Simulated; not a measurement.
Harmonic frequencies (cm⁻¹) at PBE0-D4/def2-TZVP from the program: 48, 164, 233, 375, 406, 479, 593, 719, 747, 957, 1057, 1255, 1351, 1480, 1993, 2018, 3076, 3141.

Each molecule was computed in one conformer, which needn't be the lowest.

Task: Which molecule is it?
A. `[CH3][Ga]([F])[SH]`
B. `FC[S][GaH2]`
C. `[F][GaH][CH2]S`
D. `SC1O[SiH2]1`

Result: B.

Wall times of runs on species here: PBE0-D4/def2-TZVP vibrational analysis (4 runs), 73 s to 1.7 min each. They ran on 2 to 4 threads of Arm Neoverse V1 or Arm Neoverse V2 (where recorded). Some shared hosts; development build.
